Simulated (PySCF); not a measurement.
GaCl, SMILES [Ga][Cl] (connectivity only; charge and spin as stated), neutral, multiplicity 1. Heavy atoms are numbered as in [Ga:1][Cl:2].

The structure is a stationary point at PBE-D3(BJ)/def2-TZVP.

Computed with PySCF with PBE0/def2-TZVPD.

Mulliken values depend strongly on the basis, most of all with diffuse functions as here. ESP charges are fitted to the potential on shells at 1.4 to 2.0 van der Waals radii. Atomic charges (e), one atom of each kind:

```tsv
atom	meta-Löwdin	ESP fit	IAO	Mulliken
Ga1	0.35	0.26	…	0.35
Cl2	-0.35	-0.26	…	-0.35
```

Problem. What belongs in the gaps? (The exact figures need the calculation; the answer reports its results.)

Solution. 
- Ga1, IAO: 0.37
- Cl2, IAO: -0.37
